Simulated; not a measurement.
Reaction (formal exchange of groups at a B–O bond): `FCB(Cl)O[SiH3]` + `NC(O)O` → `OB(Cl)CF` + `NC(O)O[SiH3]`

Gas-phase electronic energies from the program, PBE0-D4/def2-TZVP geometries. CBS: MP2 limit from def2 TZ/QZ plus the TZ coupled-cluster correction, frozen cores. One conformer a species, not always the lowest.

`FCB(Cl)O[SiH3]`:

Z-matrix (Å, degrees):
```
C
B 1 1.572
F 1 1.382 2 112.8
H 1 1.098 2 110.1 3 121.5
H 1 1.098 2 110.1 3 -121.5
O 2 1.332 1 122.8 3 -0.1
Cl 2 1.780 1 116.4 3 179.9
Si 6 1.666 2 133.8 1 -180.0
H 8 1.482 6 109.6 2 60.4
H 8 1.482 6 109.5 2 -60.9
H 8 1.479 6 105.9 2 179.8
```

`NC(O)O`:

```xyz
9

N    -0.629   -0.988    0.075
C     0.304    0.097    0.039
O    -0.242    1.075    0.875
O     0.469    0.538   -1.269
H    -0.928   -1.169    1.024
H    -0.218   -1.826   -0.313
H     1.323   -0.156    0.371
H     0.341    1.838    0.840
H    -0.420    0.591   -1.642
```

`OB(Cl)CF`:

Z-matrix (Å, degrees):
```
C
F 1 1.378
B 1 1.580 2 114.3
H 1 1.099 2 108.1 3 -122.5
H 1 1.099 2 108.1 3 122.5
Cl 3 1.749 1 121.0 2 0.3
O 3 1.349 1 121.4 2 -179.8
H 7 0.961 3 114.5 1 0.1
```

`NC(O)O[SiH3]`:

Cartesian coordinates in Å:
```
N 0.802 0.549 -1.785
C -0.108 0.122 -0.780
O -0.744 1.231 -0.210
O 0.515 -0.558 0.269
Si -0.192 -0.773 1.752
H 1.580 1.035 -1.353
H 1.164 -0.241 -2.302
H -0.844 -0.550 -1.247
H -1.030 1.800 -0.931
H -1.602 -1.222 1.596
H 0.609 -1.841 2.399
H -0.151 0.448 2.592
```

| species | HF/def2-QZVPP energy (Eh) |
| --- | --- |
| `FCB(Cl)O[SiH3]` | -988.49590 |
| `NC(O)O` | -245.07538 |
| `OB(Cl)CF` | -698.33311 |
| `NC(O)O[SiH3]` | -535.23037 |

**Question.** Work out ΔE.

**Answer.** ΔE = (-698.33311) + (-535.23037) − (-988.49590) − (-245.07538) = 0.00780 Eh = +0.21 eV. CCSD(T)/CBS gives +0.18 eV.

Largest T1 diagnostic among the species: 0.012.

In def2-TZVPP, CCSD(T) changes the Hartree–Fock value by −0.04 eV (the triples alone add −0.00 eV) and MP2 changes it by −0.04 eV.

Wall times of runs on species here (8 to 12 atoms): PBE0-D4/def2-TZVPP single point (4 runs), 2.2 to 3.2 s each on 2 to 4 threads; MP2/def2-QZVPP single point (4 runs), 16 to 22 s each on 2 to 4 threads; PBE0-D4/def2-TZVP relaxation (4 runs), 20 to 34 s each on 2 to 4 threads; PBE0-D4/def2-TZVP vibrational analysis (2 runs), 80 s to 2 min each on 2 threads; CCSD(T)/def2-TZVPP single point (4 runs), 67 s to 3.9 min each on 2 to 4 threads. The processor was Arm Neoverse V2. The hosts were shared with other jobs. The program was a development build.
